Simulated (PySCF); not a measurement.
## AtH₅: breathing scan

Computed with PySCF, PBE0, basis At def2-TZVP with ECP60, H def2-TZVP (scalar-relativistic core potentials, no spin–orbit coupling, density fitting).

Rigid scan from the singlet minimum (At–H 1.722 Å, At–H 1.936 Å (×4); H–At–H 81.7° (×4), H–At–H 88.8° (×4), H–At–H 163.5° (×2)). Coordinate: all bonds to the central atom scaled together. Energies in kJ/mol from the minimum.

(1) Predict the curve at 0.88, 0.92, 0.96, 1.00, 1.04, 1.08, 1.14, 1.22, 1.35.

Results:

(1) 
```csv
scale of all bonds to the centre,E (kJ/mol),dipole size (D)
0.88,181.9,0.85
0.92,72.4,0.88
0.96,16.3,0.88
1.00,0.0,0.87
1.04,13.2,0.83
1.08,47.8,0.78
1.14,126.6,0.68
1.22,259.2,0.53
1.35,489.8,0.34
```

At long bonds a restricted determinant can lie too high, and another spin state can fall below this curve.

With an element this heavy the missing spin–orbit coupling can shift these numbers.

The scan took 9.3 s on 2 threads of a shared Arm Neoverse V1 host; the process peaked at 1.2 GiB.
